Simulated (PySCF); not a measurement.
Ge(OH)4 (GeH₄O₄), SMILES [OH][Ge]([OH])([OH])[OH]. Atoms are numbered in the order given.

```xyz
9

O     -0.2458     1.4708    -0.9269
Ge     0.0000     0.0000     0.0000
O      0.2458    -1.4708    -0.9269
O     -1.4708    -0.2458     0.9269
O      1.4708     0.2458     0.9269
H     -1.1748     1.6008    -1.1491
H      1.1748    -1.6008    -1.1491
H     -1.6008    -1.1748     1.1491
H      1.6008     1.1748     1.1491
```

The structure is a stationary point at PBE0-D3(BJ)/def2-SVP. The isomer is the one that the SMILES or the coordinates give; other isomers of the formula were not compared. The values are those of a single conformer.

The numbers are results of PBE/def2-TZVP (PySCF), not measurements.

Atomic charges (e):

| atom | meta-Löwdin | Mulliken | Löwdin | IAO |
|---|---|---|---|---|
| O1 | -0.72 | -0.50 | -0.20 | -0.75 |
| Ge2 | 1.46 | 0.73 | 0.09 | 1.52 |
| O3 | -0.72 | -0.50 | -0.20 | -0.75 |
| O4 | -0.72 | -0.50 | -0.20 | -0.75 |
| O5 | -0.72 | -0.50 | -0.20 | -0.75 |
| H6 | 0.35 | 0.32 | 0.17 | 0.37 |
| H7 | 0.35 | 0.32 | 0.17 | 0.37 |
| H8 | 0.35 | 0.32 | 0.17 | 0.37 |
| H9 | 0.35 | 0.32 | 0.17 | 0.37 |
